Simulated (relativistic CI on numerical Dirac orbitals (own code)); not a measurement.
## Level scheme of Hs⁷⁶⁺

These numbers are calculated, not measured: Dirac-Coulomb-Breit CI, orbitals from a KLI potential per configuration, a model potential for QED, unscaled Slater integrals (own radial code, finite nucleus).

Configurations in the expansion (outside the closed core [Ar] 3d10): 4s2 4p2, 4s2 4p 4d, 4s 4p3, 4s2 4d2, 4s2 4p 4f, 4p4, 4s 4p2 4d, 4s2 4f2, 4s 4p2 4f, 4p2 4d2, 4s2 4d 4f, 4s 4p 4d2, 4p3 4d, 4p2 4f2, 4s 4p 4d 4f, 4p3 4f. Levels of other configurations are missing.

The lowest level is 4s2 4p2 3P_0, with 67 % of that term; Hund's rules for 4s2 4p2 give 3P with J = 0, in agreement.

```csv
No.,Configuration,Term,J,E (10³ cm⁻¹),%,Lifetime (s),jj configuration (%)
1,4s2 4p2,3P,0,0.0,67,,4p1/2^2 (100)
2,4s2 4p2,3P,1,6146.1,100,4.17e-10,4p1/2 4p3/2 (100)
3,4s2 4p2,1D,2,6200.8,66,1.85e-09,4p1/2 4p3/2 (100)
4,4s 4p3,3P°,2,7752.9,49,1.12e-11,4s 4p3/2 (99)
5,4s 4p3,1P°,1,7948.9,30,8.31e-14,4s 4p3/2 (94)
6,4s2 4p 4d,3F°,2,8394.1,75,1.50e-11,4p1/2 4d3/2 (100)
7,4s2 4p 4d,3D°,1,8680.3,48,2.41e-14,4p1/2 4d3/2 (94)
8,4s2 4p 4d,3P°,2,9686.7,47,4.73e-13,4p1/2 4d5/2 (99)
9,4s2 4p 4d,3F°,3,9705.0,47,5.81e-13,4p1/2 4d5/2 (100)
10,4s 4p2 4d,3D,1,10018.5,48,5.23e-12,4s 4p1/2^2 4d3/2 (100)
11,4s 4p2 4d,3D,2,10078.2,30,5.10e-12,4s 4p1/2^2 4d3/2 (99)
12,4s 4p2 4d,3D,3,11274.7,38,5.77e-13,4s 4p1/2^2 4d5/2 (98)
13,4s 4p2 4d,3D,2,11389.2,26,5.31e-13,4s 4p1/2^2 4d5/2 (99)
14,4s2 4p 4f,3G,3,12058.0,73,7.42e-13,4p1/2 4f5/2 (100)
15,4s2 4p 4f,3F,2,12146.2,44,8.15e-13,4p1/2 4f5/2 (96)
16,4s2 4p2,3P,2,12404.7,63,1.05e-11,4p3/2^2 (96)
17,4s2 4p 4f,3D,3,12482.4,53,1.25e-12,4p1/2 4f7/2 (99)
18,4s2 4p 4f,3G,4,12487.7,42,1.61e-12,4p1/2 4f7/2 (100)
19,4s2 4p2,1S,0,12522.6,67,8.55e-11,4p3/2^2 (99)
20,4s 4p2 4f,3F°,2,13691.0,45,5.37e-13,4s 4p1/2^2 4f5/2 (98)
21,4s 4p2 4f,3F°,3,13712.6,29,6.82e-13,4s 4p1/2^2 4f5/2 (96)
22,4s 4p3,3D°,2,13820.0,48,2.02e-13,4s 4p1/2 4p3/2^2 (97)
23,4s 4p3,3D°,3,13960.8,95,2.42e-13,4s 4p1/2 4p3/2^2 (95)
24,4s 4p3,3P°,0,14023.5,94,1.09e-13,4s 4p1/2 4p3/2^2 (94)
25,4s 4p2 4f,3F°,4,14090.0,40,1.43e-12,4s 4p1/2^2 4f7/2 (100)
26,4s 4p2 4f,3F°,3,14146.7,25,1.25e-12,4s 4p1/2^2 4f7/2 (99)
27,4s 4p3,3P°,1,14147.7,39,6.32e-14,4s 4p1/2 4p3/2^2 (95)
28,4s 4p3,1D°,2,14157.8,70,4.69e-14,4s 4p1/2 4p3/2^2 (91)
29,4s 4p3,3S°,1,14183.4,33,3.54e-14,4s 4p1/2 4p3/2^2 (99)
30,4s2 4p 4d,3D°,2,14782.7,48,2.66e-14,4p3/2 4d3/2 (90)
```

Energies count from the lowest computed level; ° marks odd parity; lifetimes are radiative, by E1, M1, E2, M2, E3 decay to levels of this space only. Filled j subshells are mostly left out of the jj labels.

The mean weight of the leading LS term, summed over parents, in these 30 levels is 53 %, and that of the leading jj configuration (from the same eigenvectors) 97 %, so jj coupling describes them better and the LS labels are nominal.

At this charge energies of transitions that change n are usually good to better than 1 %, and those within a shell (Δn = 0) to a few per cent.

LS names give the leading component of a level, which can be under half, so a name can repeat, a term be missing and a line seem to break the LS rules.

Run time: the calculation behind this took 1.5 s of wall time on one thread (processor not recorded).
